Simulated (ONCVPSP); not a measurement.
# S: ONCV pseudisation with PBE, non-relativistic reference atom.

```json
{
  "Element": "sulfur",
  "Generator": "ONCVPSP 4.0.1",
  "Type": "optimised norm-conserving Vanderbilt (ONCV)",
  "Functional": "PBE",
  "Relativity": "non-relativistic",
  "Frozen core": "[Ne]",
  "Valence charge": "6",
  "Reference configuration": "3s2 3p4",
  "Partial waves": "3s: rc 1.10 bohr, ncon 3, nbas 6, qcut 6 1/bohr, 2 projectors, debl 1.2 Ha; 3p: rc 1.80 bohr, ncon 3, nbas 7, qcut 4.9 1/bohr, 2 projectors, debl 1.5 Ha",
  "Local potential": "polynomial inside 0.70 bohr (lpopt 5, dvloc0 3 Ha)",
  "Core correction": "Teter function, fcfact 2, rcfact 1.4"
}
```

What the tests gave:

| Quantity | Value |
| --- | --- |
| Cutoffs needed | 19 Ha and 109 Ha (the cutoffs (Ha) at which the residual kinetic energy of the hardest occupied pseudo-wave falls to 1 and 0.1 mHa per electron) |
| Ghost test | ghosts flagged at negative energy: s at -248.2 eV; no localised positive-energy state flagged; a true bound ghost makes a file unfit for plane-wave use |
| Largest excitation error | +6.3 meV (all-electron minus pseudo) for 3s2 3p1, out of 4 test configurations |
| rms error of d²Exc/dni dnj | 1.44 mHa without and 0.12 mHa with the model core |

Generation and tests took about 1.9 s on one core of a shared server CPU.
